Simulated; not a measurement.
Ga(PH3)Et3 (C6H18GaP). Total charge 0; singlet. Geometry r2SCAN-D4/def2-SVP, basis def2-TZVP.

```xyz
26

Ga   -0.490   -0.211   -0.124
P     1.867    0.803    0.474
H     2.808    0.039    1.219
H     1.959    1.990    1.251
H     2.756    1.206   -0.560
C    -1.504    1.507   -0.008
C    -1.081    2.566   -1.029
H    -1.431    1.910    1.020
H    -2.575    1.265   -0.145
H    -1.659    3.505   -0.943
H    -0.015    2.843   -0.921
H    -1.204    2.204   -2.064
C    -0.578   -1.486    1.412
C    -0.591   -0.823    2.791
H     0.255   -2.210    1.338
H    -1.496   -2.091    1.282
H    -0.642   -1.551    3.621
H     0.316   -0.213    2.965
H    -1.449   -0.140    2.906
C     0.021   -0.907   -1.925
C     1.103   -1.988   -1.908
H     0.327   -0.064   -2.573
H    -0.898   -1.308   -2.394
H     1.365   -2.355   -2.917
H     2.044   -1.624   -1.453
H     0.792   -2.865   -1.315
```

```
run  HOMO (eV)  LUMO (eV)
  A      -9.14       2.22
  B      -7.83       1.05
  C      -5.55      -0.71
  D      -5.34      -0.95
  E      -6.50      -0.05
```

LC-ωPBE has ω = 0.4 bohr⁻¹.

Problem. The runs used CAM-B3LYP, LC-ωPBE, PBE, PBE0, r2SCAN. Estimate which is which.

Solution. A LC-ωPBE (range-separated); B CAM-B3LYP (range-separated); C r2SCAN (0 % exact exchange); D PBE (0 % exact exchange); E PBE0 (25 % exact exchange). Exact exchange lowers occupied and raises empty levels; among semilocal functionals meta-GGAs tend to open the gap a little, and such runs are hard to tell apart. The gap grows from 4.38 eV (PBE) to 11.36 eV (LC-ωPBE).

Cost: 5 timed runs behind this (inputs of 26 atoms) took 4.7 to 16 s of wall time each (median 9 s), on 4 threads of Intel Xeon Platinum 8488C. Of these: LC-wPBE/def2-TZVP single point, 7 s; r2SCAN-D4/def2-TZVP single point, 9 s. Launch command: `dft run in.yaml --threads 4 --pin off --events-out ev --progress --plain --max-ram 6963MiB`. This isn't a like-for-like benchmark. The hosts were shared with other jobs. The program was a development build.
